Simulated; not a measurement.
The numbers below are computed, except where a source is named.
All-electron atom: Nd I in [Kr] 4d10 4f4 5s1 5p6 6s2 7s1 (not the ground configuration).

Code: a radial shooting solver on a logarithmic mesh with Libxc functionals. Model: scalar-relativistic Kohn-Sham, exchange-only LDA, spin-polarised, spherical densities, finite nucleus; open shells are filled with parallel spins first (spin-orbit coupling, left out, can overturn this in heavy ions); Fermi nuclear charge, rms radius 4.9123 fm.

Energy parts (hartree):
total: -9609.3088
kinetic: 10228.1822
electron-nucleus: -23337.3072
Hartree: 3708.9476
exchange: -209.1314

Orbitals (lengths in bohr, moments of r in powers of bohr; r(max) is where P^2 peaks):
| orbital | occ. | eigenvalue (hartree) | r(max) | <r^4> | <r> |
|---|---|---|---|---|---|
| 1s up | 1 | -1593.469 | 0.01511 | 1.530e-06 | 0.02365 |
| 1s down | 1 | -1593.465 | 0.01511 | 1.530e-06 | 0.02365 |
| 2s up | 1 | -257.9744 | 0.08558 | 0.0002494 | 0.1011 |
| 2s down | 1 | -257.9709 | 0.08558 | 0.0002493 | 0.1011 |
| 2p up | 3 | -230.7713 | 0.06894 | 0.0001834 | 0.08883 |
| 2p down | 3 | -230.7681 | 0.06894 | 0.0001834 | 0.08883 |
| 3s up | 1 | -56.15255 | 0.2441 | 0.009986 | 0.2667 |
| 3s down | 1 | -56.10424 | 0.2440 | 0.009964 | 0.2666 |
| 3p up | 3 | -47.57016 | 0.2389 | 0.01042 | 0.2648 |
| 3p down | 3 | -47.52218 | 0.2389 | 0.01039 | 0.2647 |
| 3d up | 5 | -35.62187 | 0.1960 | 0.008518 | 0.2420 |
| 3d down | 5 | -35.58372 | 0.1959 | 0.008483 | 0.2418 |
| 4s up | 1 | -11.40171 | 0.5654 | 0.2540 | 0.6081 |
| 4s down | 1 | -11.27580 | 0.5651 | 0.2531 | 0.6077 |
| 4p up | 3 | -8.59066 | 0.5902 | 0.3342 | 0.6442 |
| 4p down | 3 | -8.46276 | 0.5899 | 0.3327 | 0.6435 |
| 4d up | 5 | -4.59261 | 0.6192 | 0.5545 | 0.7084 |
| 4d down | 5 | -4.46105 | 0.6184 | 0.5521 | 0.7073 |
| 4f up | 4 | -0.37028 | 0.6632 | 5.456 | 1.031 |
| 4f down | 0 | -0.24195 | 0.6622 | 7.994 | 1.077 |
| 5s up | 1 | -1.77991 | 1.308 | 8.088 | 1.446 |
| 5s down | 0 | -1.66012 | 1.316 | 8.647 | 1.466 |
| 5p up | 3 | -1.07679 | 1.472 | 15.23 | 1.671 |
| 5p down | 3 | -0.97794 | 1.492 | 17.07 | 1.711 |
| 6s up | 1 | -0.22833 | 3.332 | 408.3 | 3.805 |
| 6s down | 1 | -0.21157 | 3.429 | 418.4 | 3.867 |
| 7s up | 1 | -0.04158 | 9.213 | 17580 | 10.03 |
| 7s down | 0 | -0.00463 | 9.013 | 72660 | 12.18 |

The highest occupied level is 7s up at -1.132 eV. The configuration is held as typed, so some empty levels lie below it. Spin moment in Bohr magnetons: 6.

The run behind this took 0.31 s (wall time) on one thread (processor not recorded).
